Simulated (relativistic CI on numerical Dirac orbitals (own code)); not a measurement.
**What each ingredient does to the levels of Lr XCVI**

Base calculation: Dirac-Coulomb-Breit CI, KLI orbitals optimised for each configuration, a model potential for QED, unscaled Slater integrals.

Configurations in the expansion (outside the closed core 1s2): 2s2 2p4, 2s 2p5, 2p6, 2s2 2p3 3s, 2s2 2p3 3p, 2s2 2p3 3d, 2p5 3s, 2p5 3p, 2s 2p4 3s, 2p5 3d, 2s 2p4 3p, 2s2 2p3 4s, 2s 2p4 3d, 2s2 2p3 4p, 2s2 2p3 4d, 2s2 2p3 4f. Levels of other configurations are missing.

Variants: (1) configuration mixing switched off; (2) one mean potential for all configurations. Shifts of the energy above 2s2 2p4 3P_2, in eV, for the lowest level and the first level of each name with at least 55 % of one term (blank where a level changes its place among those of its configuration and J or its character, or is not in the variant):

```tsv
Level	Base	Δ(1)	Δ(2)
2s2 2p4 3P_2	0.0	0.0	0.0
2s2 2p4 1S_0	103.1	+1.5	0.0
2s2 2p4 3P_1	7023.3	-1.7	+0.2
2s2 2p4 1D_2	7037.0	-1.7	+0.2
2s 2p5 3P°_2	7724.9	-0.8	+0.5
2s 2p5 1P°_1	7867.0	-0.3	+0.5
2s2 2p4 3P_0	14145.6	+4.3	+0.3
2s 2p5 3P°_0	14784.5	-1.7	+0.5
2s 2p5 3P°_1	14828.2	-1.5	+0.5
2p6 1S_0	15655.3	-8.3	+1.0
2s2 2p3 3p 3P_0	18662.4	-2.1	-4.7
2s2 2p3 3d 3P°_0	18778.8	-2.1	-6.3
2s2 2p3 3s 3D°_3	23357.8	-2.2	-2.3
2s2 2p3 3s 3S°_1	23359.4	-2.1	-2.4
```

At this charge energies of transitions that change n are usually good to better than 1 %, and those within a shell (Δn = 0) to a few per cent.

Ionisation energy from the two ground configurations alone: base 33393.7 eV. The NIST ASD value (theoretical) is 33400 eV.

LS names give the leading component of a level, which can be under half, so a name can repeat, a term be missing and a line seem to break the LS rules.

Timing: 3 timed runs behind this needed 1.6 to 2 s of wall time each, on one thread (processor not recorded).
